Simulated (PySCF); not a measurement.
[PySCF: GFN2-xTB geometry; σ from GIAO-PBE0/pcSseg-1; no solvent; one computed conformer; non-relativistic; averaged over atoms made equivalent by symmetry, fast rotation or ring inversion]

Chemical shifts δ = σref − σ; ¹H (σ = 31.72 ppm), ¹³C (σ = 186.93 ppm) against TMS, all at this level. Shifts are as computed. Against solution values, carbons near 30 ppm lie about +3 ppm off and those near 130 ppm about +5 ppm. Of 1211 compounds with measured shifts, 218 miss one by over three times the rms of a fit or turn the order of signals round; such compounds aren't used in these exercises. OH and NH positions are gas-phase values without hydrogen bonding to other molecules.

Question: Order these molecules by the shift of their most deshielded carbon-bound hydrogen, lowest δ first.
A. O=Cc1c2ccc-2c1[SiH3]
B. CCNN=C(C)C
C. C=Cc1c(F)c1=O
D. c1ccc(-c2cccnc2)cc1
E. F[C@@H]([SiH3])[Si@@H](Cl)C(F)(F)F
F. C#CC(=O)C(=C)F

Answer: B (3.43 ppm, hydrogen on an sp3 CH2 bonded to N), E (5.64 ppm, hydrogen on an sp3 CH bonded to F and 2 Si), F (6.08 ppm, hydrogen on a β carbon of a C=C–C=O unit), C (6.73 ppm, hydrogen on a terminal =CH2 carbon), D (9.12 ppm, hydrogen on an aromatic CH next to a ring nitrogen), A (9.86 ppm, hydrogen on an aldehyde carbonyl carbon).

Question: Order these molecules by the shift of their most shielded carbon-bound hydrogen, lowest δ first.
A. CCNN=C(C)C
B. C#CC(=O)C(=C)F
C. C#C[C@H](F)C=C=O
D. F[C@@H]([SiH3])[Si@@H](Cl)C(F)(F)F
E. O=Cc1c2ccc-2c1[SiH3]
F. C=Cc1c(F)c1=O

Answer: A (0.97 ppm, hydrogen on a methyl carbon), C (2.34 ppm, hydrogen on a terminal alkyne carbon), B (3.08 ppm, hydrogen on a terminal alkyne carbon), D (5.64 ppm, hydrogen on an sp3 CH bonded to F and 2 Si), F (6.47 ppm, hydrogen on a terminal =CH2 carbon), E (7.74 ppm, hydrogen on a unsaturated ring CH).

Question: How many ¹³C and ¹H signals does each give (equivalence by symmetry and fast rotation, but not about amide C–N or C=N bonds)? `O=Cc1c2ccc-2c1[SiH3]`, `F[C@@H]([SiH3])[Si@@H](Cl)C(F)(F)F`, `C#C[C@H](F)C=C=O`, `CCNN=C(C)C`, `CN(C)/C=C\CN`, `c1ccc(-c2cccnc2)cc1`, `C=Cc1c(F)c1=O`, `C#CC(=O)C(=C)F`

Answer: O=Cc1c2ccc-2c1[SiH3]: 7 C, 4 H; F[C@@H]([SiH3])[Si@@H](Cl)C(F)(F)F: 2 C, 3 H; C#C[C@H](F)C=C=O: 5 C, 3 H; CCNN=C(C)C: 5 C, 5 H; CN(C)/C=C\CN: 4 C, 5 H; c1ccc(-c2cccnc2)cc1: 9 C, 7 H; C=Cc1c(F)c1=O: 5 C, 3 H; C#CC(=O)C(=C)F: 5 C, 3 H.

Run times: 8 timed runs behind this (PBE0/pcSseg-1 NMR shielding; inputs of 10 to 21 atoms) took 9.9 to 77 s of wall time each (median 30 s), on one thread of various Arm Neoverse and Intel Xeon processors (where recorded). Some hosts were shared with other jobs, which can slow a run.
